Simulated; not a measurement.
One change: `C[SiH](N)[CH2][AlH2]` becomes `N[SiH](F)[CH2][AlH2]`.

PBE0-D4/def2-TZVP geometries, multiplicity 1. Each molecule was computed in one conformer, which needn't be the lowest.

```
                                        property  `C[SiH](N)[CH2][AlH2]`
             HOMO energy (B3LYP/def2-TZVPP) / eV                   -6.89
            HOMO–LUMO gap (PBE0/def2-TZVPP) / eV                    5.80
  size of the dipole moment (PBE/def2-TZVPP) / D                    0.91
              LUMO energy (PBE0/def2-TZVPP) / eV                   -1.31
size of the dipole moment (B3LYP/def2-TZVPP) / D                    0.94
           LUMO energy (ωB97M-V/def2-TZVPP) / eV                    0.28
```

(1) Give the same properties after the change, and the shifts. (An estimate is asked.)

Answers

(1) Computed: 
| property | `N[SiH](F)[CH2][AlH2]` | shift |
| --- | --- | --- |
| HOMO energy (B3LYP/def2-TZVPP) / eV | -7.30 | -0.41 |
| HOMO–LUMO gap (PBE0/def2-TZVPP) / eV | 7.40 | 1.60 |
| size of the dipole moment (PBE/def2-TZVPP) / D | 3.50 | 2.59 |
| LUMO energy (PBE0/def2-TZVPP) / eV | -0.13 | 1.18 |
| size of the dipole moment (B3LYP/def2-TZVPP) / D | 3.50 | 2.56 |
| LUMO energy (ωB97M-V/def2-TZVPP) / eV | 1.41 | 1.13 |

With PBE0 the HOMO falls by 0.41 eV and the LUMO rises by 1.18 eV, so the gap widens by about 1.59 eV. PBE moves the HOMO by -0.56 eV and ωB97M-V by -0.29 eV. Dipoles are sizes alone; their direction can turn.

B3LYP here is the variant with VWN-RPA as its local correlation; programs differ in this.

Positive LUMOs are unbound, so they and the gaps depend on the basis.

Wall times of runs on species here (12 to 15 atoms): PBE0-D4/def2-TZVPP single point (2 runs), 1.3 to 4.5 s each; wB97M-V/def2-TZVPP single point (2 runs), 4.3 to 18 s each; B97M-V/def2-TZVPP single point, 13 s; PBE0-D4/def2-TZVP relaxation (2 runs), 16 to 83 s each; PBE0-D4/def2-TZVP vibrational analysis, 5 min. They ran on 4 threads of AMD EPYC 9R45 or Arm Neoverse V2. The hosts were shared, so the times are rough. The program was a development build.
